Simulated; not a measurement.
Someone proposes this structure and relaxes it. CdCl2 (intended: SMILES [Cl][Cd][Cl]), positions of Cd1 and Cl2 exchanged.

```xyz
3

Cd     1.1111     0.5096    -1.4749
Cl     0.5425    -0.4395     0.5113
Cl    -1.6536    -0.0702     0.9637
```
Charge 0, spin multiplicity 1.

**Question.** Describe the outcome of relaxing it with PBE-D3(BJ)/def2-TZVP with def2 ECPs, restricted.

**Answer.** After 9 energy evaluations the energy has fallen by 25.8 kcal/mol and it keeps the bonding that the shown geometry already has, which is not the intended one. The end point (C∞v): minimum.

Final geometry:
```xyz
3

Cd     1.7877     0.4105    -1.6405
Cl    -0.1041    -0.0239     0.0956
Cl    -1.6836    -0.3866     1.5450
```

Another start of this set ends 58.1 kcal/mol lower at this level (the intended structure, SMILES [Cl][Cd][Cl]; D∞h). Bonds are judged by distance (1.2 times the sum of covalent radii, 1.32 for bridging hydrogen, 1.5 where pieces are held stiffly; atoms across a flat four-ring of two O, N, S or halogen bridges, and doubly bridged s-block atoms, are not joined).
